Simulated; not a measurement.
Ds, configuration [Rn] 5f14 6d9 7s1 (a chosen configuration; the ground configuration is not known). Calculated with a radial shooting solver on a logarithmic mesh with Libxc functionals: Dirac Kohn-Sham, PBE, spin-unpolarised, spherical densities, finite nucleus; open shells are shared between the two j in proportion to 2j + 1; Fermi nuclear charge, rms radius 6.05 fm (estimated from 0.836 A^(1/3) + 0.57 fm).

Normalised radial functions P(r) = r R(r) (large component), r in bohr:

```
   r/bohr * 5f5/2 (the largest magnitude, 1.28, reaches the edge; | marks zero)
 0.002728                             *
 0.003201                             *
 0.003787                             *
 0.004444                             *
 0.005215                             *
 0.006169                             *
 0.007239                             *
 0.008496                             *
  0.00997                             *
  0.01179                             *
  0.01384                             *
  0.01624                             *
  0.01921                             *
  0.02255                             *
  0.02646                             *
  0.03105                             |*
  0.03673                             |*
   0.0431                             |*
  0.05058                             | *
  0.05983                             |  *
  0.07021                             |    *
   0.0824                             |      *
  0.09669                             |        *
   0.1144                             |           *
   0.1342                             |             *
   0.1575                             |              *
   0.1863                             |              *
   0.2187                             |            *
   0.2566                             |       *
   0.3011                             |*
   0.3562                     *       |
    0.418             *               |
   0.4906      *                      |
   0.5803  *                          |
    0.681  *                          |
   0.7991     *                       |
   0.9378         *                   |
    1.109               *             |
    1.302                   *         |
    1.528                       *     |
    1.807                          *  |
    2.121                           * |
    2.489                            *|
    2.921                             *
    3.455                             *
    4.054                             *
    4.758                             *
    5.628                             *
    6.605                             *
    7.751                             *
    9.096                             *
    10.76                             *
    12.63                             *
```

5f5/2: eigenvalue -57.916 eV, 1 radial node at r = 0.308 bohr, <r> = 0.745 bohr, 90 % of the charge inside 1.13 bohr.

Run time: the calculation behind this took 0.16 s on one thread (processor not recorded).
